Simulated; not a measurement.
Ideal-gas functions of `[NH2][In]([SH])[Br]` at 500 K and 1 bar, from a frequency run at PBE0-D4/def2-TZVP.

Molar mass 243.82 g/mol, point group C1 (symmetry number 1), electronic degeneracy 1, moments of inertia 178.851, 469.695, 647.88 u Å². Harmonic wavenumbers (cm⁻¹, unscaled): 73, 102, 112, 217, 246, 273, 360, 423, 626, 682, 797, 1551, 2712, 3564, 3669.

Use S(trans) = R[1.5 ln M + 2.5 ln T − 1.1517]; rotational temperatures θ = 24.2544 K / I; S(rot) = R[ln(√π/σ · √(T³/θAθBθC)) + 1.5]; for each mode x = 1.438777 ν̃/T, S = R[x/(eˣ − 1) − ln(1 − e⁻ˣ)] and H = RT x/(eˣ − 1); 1 cm⁻¹ = 0.0119627 kJ/mol; R = 8.31446 J/(mol·K).

Problem. By hand: the entropy, in J/(mol·K).

Solution. Translation 188.2. Rotation: θ = 0.1356, 0.0516, 0.0374 K, giving 129.0. Vibration, mode by mode: 21.30, 18.54, 17.76, 12.36, 11.36, 10.53, 8.38, 7.18, 4.46, 3.93, 3.02, 0.53, 0.03, 0.00, 0.00, in all 119.4. Electronic 0.0. Sum 436.6 J/(mol·K).

Problem. By hand: H − E and G − E in kJ/mol, counted from the electronic energy.

Solution. Zero-point energy ½ × 15407 × 0.0119627 = 92.2; thermal vibration 28.0; translation, rotation and pV give 4 RT = 16.6. H − E = 136.8 kJ/mol, and G − E = 136.8 − 500 × 436.6/1000 = -81.5 kJ/mol.

Vibration gives 27 % of the entropy, 57.6 J/(mol·K) of it from the modes under 150 cm⁻¹: soft modes count most, and the harmonic formula is weakest for them. The sum counts one conformer and one mirror image; others add a mixing term.

Wall-clock times of runs on this molecule (7 atoms): PBE0-D4/def2-TZVP relaxation, 27 s; PBE0-D4/def2-TZVP vibrational analysis, 1.8 min. They ran on 4 threads of Arm Neoverse V2. The hosts were shared with other jobs. The program was a development build.
